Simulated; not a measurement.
## Ligand exchange: BH(CH3)Cl + AgF → BH(CH3)F + AgCl

Species: BH(CH3)Cl, singlet; AgF, singlet; BH(CH3)F, singlet; AgCl (silver chloride), singlet. The partners trade Cl for F: B–Cl and Ag–F bonds give way to B–F and Ag–Cl.

Shapes, held fixed at every level: PBE0-D4/def2-TZVP. Programs: an electronic-structure code. The zero-point and thermal change to 298 K, harmonic and unscaled (PBE0-D4/def2-TZVP), is +2.6 kJ/mol.

```json
{"level": "SPW92/def2-TZVPP", "kind": "LDA", "ΔH(298 K) (kJ/mol)": "-164.5", "less CCSD(T)/def2-TZVPP": "+1.7", "core time (sum over the molecules)": "5.4 s"}
{"level": "r2SCAN-D4/def2-TZVPP", "kind": "meta-GGA", "ΔH(298 K) (kJ/mol)": "-160.1", "less CCSD(T)/def2-TZVPP": "+6.1", "core time (sum over the molecules)": "19 s"}
{"level": "r2SCAN0-D4/def2-TZVPP", "kind": "global hybrid", "ΔH(298 K) (kJ/mol)": "-170.6", "less CCSD(T)/def2-TZVPP": "-4.4", "core time (sum over the molecules)": "18 s"}
{"level": "B2PLYP/def2-TZVPP", "kind": "double hybrid", "ΔH(298 K) (kJ/mol)": "-164.4", "less CCSD(T)/def2-TZVPP": "+1.8", "core time (sum over the molecules)": "18 s"}
{"level": "MP2/def2-TZVPP", "kind": "perturbation theory", "ΔH(298 K) (kJ/mol)": "-167.9", "less CCSD(T)/def2-TZVPP": "-1.7", "core time (sum over the molecules)": "–"}
{"level": "CCSD(T)/def2-SVP", "kind": "coupled cluster or CI", "ΔH(298 K) (kJ/mol)": "-171.6", "less CCSD(T)/def2-TZVPP": "-5.4", "core time (sum over the molecules)": "7.8 s"}
{"level": "CCSD(T)/def2-TZVPP", "kind": "coupled cluster or CI", "ΔH(298 K) (kJ/mol)": "-166.2", "less CCSD(T)/def2-TZVPP": "0.0", "core time (sum over the molecules)": "66 s"}
```

The highest level, CCSD(T)/def2-TZVPP, gives ΔH(298 K) = -166.2 kJ/mol; the levels span -171.6 to -160.1. The column of differences is taken from that level and isn't an error. No measured value is set beside it here. For atoms past krypton def2 sets carry core potentials with scalar relativity. Correlated rows may include outer-core shells of Ag, which these sets cover unevenly. Core time is wall time times threads, on shared x86 and Arm servers, and rough.

Cost: 28 timed runs behind this (inputs of 2 to 7 atoms) took 0.35 to 52 s of wall time each (median 2.6 s), on 2 threads of AMD EPYC 7R13 (where recorded). Among them: CCSD(T)/def2-SVP single point (4 runs), 0.6 to 1.3 s each; r2SCAN0-D4/def2-TZVPP single point (4 runs), 1.2 to 3.1 s each; r2SCAN-D4/def2-TZVPP single point (4 runs), 1.2 to 3.4 s each; CCSD(T)/def2-TZVPP single point (4 runs), 2.6 to 13 s each; PBE0-D4/def2-TZVP vibrational analysis (4 runs), 5.5 to 52 s each. Each time covers all that its run computed. Some hosts were shared, and the program was a development build.
